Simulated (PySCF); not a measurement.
Several orderings of computed values.

Each SMILES stands for a single optimised conformer of the isolated species, non-relativistic unless stated; the electronic structure was computed with PySCF and density fitting.

Dipoles, sizes and rotational constants follow the conformer. The torsions of the flexible species, by atom-mapped SMILES:
- `[CH3:1][CH2:2][CH2:3][C@H:4]([F:5])[C:6]#[N:7]`: C1–C2–C3–C4 178°, C2–C3–C4–F5 -174°
- `[CH2:1]=[CH:2][C:3](=[CH2:4])[CH:5]=[C:6]([CH3:7])[CH3:8]`: C1–C2–C3–C4 169°, C2–C3–C5–C6 -64°
- `[CH2:1]=[C:2]([CH3:3])/[CH:4]=[CH:5]\[C:6](=[CH2:7])[CH3:8]`: C1–C2–C4–C5 -131°, C4–C5–C6–C7 -133°
- `[CH2:1]=[CH:2][C@@H:3]([F:4])/[CH:5]=[N:6]\[CH3:7]`: C1–C2–C3–F4 -14°, C2–C3–C5–N6 78°
- `[N:1]#[C:2][CH2:3][CH2:4][PH2:5]`: C2–C3–C4–P5 180°, H–P5–C4–C3 46°, H–P5–C4–C3 -46°
- `[CH2:1]=[CH:2][P@H:3](=[S:4])[CH2:5][CH2:6][PH2:7]`: C1–C2–P3–S4 -115°, C2–P3–C5–C6 174°, P3–C5–C6–P7 53°, H–P7–C6–C5 78°, H–P7–C6–C5 171°
- `[CH2:1]=[C:2]([CH3:3])[C:4](=[CH2:5])/[CH:6]=[CH:7]\[CH3:8]`: C1–C2–C4–C5 148°, C2–C4–C6–C7 -49°
- `[CH:1]#[C:2]/[CH:3]=[CH:4]\[CH2:5][O:6][SiH:7]([F:8])[F:9]`: C3–C4–C5–O6 -122°, C4–C5–O6–Si7 47°, C5–O6–Si7–F8 -68°
- `[CH3:1][CH2:2][C@@H:3]1[C@H:4]2[CH2:5][C@@H:6]3[C@H:7]2[C@H:8]13`: C1–C2–C3–C4 -77°
- `[CH2:1]=[CH:2][CH2:3][C:4](=[CH2:5])/[CH:6]=[CH:7]\[CH3:8]`: C1–C2–C3–C4 -123°, C2–C3–C4–C5 32°, C3–C4–C6–C7 -29°

(1) Rank by HOMO energy, highest first (PBE0/def2-SVPD at GFN2-xTB geometries).
A. `N(/C)=C/[C@@H](C=C)F`
B. `C=C(C)/C=C\C(=C)C`
C. `C=CC(=C)C=C(C)C`
D. `CCC[C@H](F)C#N`

(2) Rank by smallest rotational constant, highest first (GFN2-xTB).
A. `C#C/C=C\CO[SiH](F)F`
B. `C=C(C)C(=C)/C=C\C`
C. `CN(C)C#P`
D. `N#CCCP`
E. `C=C[P@H](=S)CCP`

(3) Rank by lowest triplet excitation (Tamm–Dancoff), lowest first (TDA PBE0/def2-SVPD at GFN2-xTB geometries).
A. `C=CC(=C)C=C(C)C`
B. `C=C[C@@H](F)/C=N\C`
C. `C=C(C)/C=C\C(=C)C`
D. `CC[C@@H]1[C@H]2C[C@@H]3[C@H]2[C@@H]31`

(4) Rank by lowest singlet excitation, highest first (TDDFT PBE0/def2-SVPD at GFN2-xTB geometries).
A. `C(=C)CC(=C)/C=C\C`
B. `CC[C@@H]1[C@H]2C[C@@H]3[C@H]2[C@@H]31`
C. `CCC[C@H](F)C#N`
D. `C=C[C@H](/C=N\C)F`
E. `C=C[P@H](=S)CCP`

(5) Rank by static isotropic polarisability, lowest first (PBE0/def2-SVPD at GFN2-xTB geometries).
A. `CCC[C@H](F)C#N`
B. `C=C(C=C(C)C)C=C`
C. `C=C(C)C(=C)/C=C\C`
D. `CC[C@@H]1[C@H]2C[C@@H]3[C@H]2[C@@H]31`
E. `C=C[C@@H](F)/C=N\C`
F. `C=C[P@H](=S)CCP`

(6) By how much do the two ends of that ranking differ?

(7) Rank by HOMO–LUMO gap, lowest first (PBE0/def2-SVPD at GFN2-xTB geometries).
A. `C=C(C=C)C=C(C)C`
B. `CCC[C@H](F)C#N`
C. `C=C[C@@H](F)/C=N\C`
D. `C(C)(=C)/C=C\C(C)=C`
E. `CC[C@@H]1[C@H]2C[C@@H]3[C@H]2[C@@H]31`

## Answers

(1) C (-6.47 eV), B (-6.65 eV), A (-7.06 eV), D (-9.62 eV).

(2) C (1.850 GHz), D (1.434 GHz), B (1.310 GHz), E (0.778 GHz), A (0.660 GHz).

(3) A (3.07 eV), C (3.31 eV), B (3.94 eV), D (6.88 eV).

(4) C (7.29 eV), B (6.97 eV), A (5.46 eV), D (4.75 eV), E (4.52 eV).

(5) A (64.4 au), E (70.3 au), D (84.4 au), C (98.7 au), B (100.4 au), F (122.3 au).

(6) By 57.9 au, between `C=C[P@H](=S)CCP` and `CCC[C@H](F)C#N`.

(7) A (5.62 eV), D (5.73 eV), C (6.48 eV), E (8.02 eV), B (9.32 eV).

Cost: 11 timed runs behind this (inputs of 11 to 20 atoms) needed 15 s to 2.9 min of wall time each (median 40 s), on one thread of various AMD EPYC, Arm Neoverse and Intel Xeon processors (where recorded). Some hosts were shared, so the times are rough.
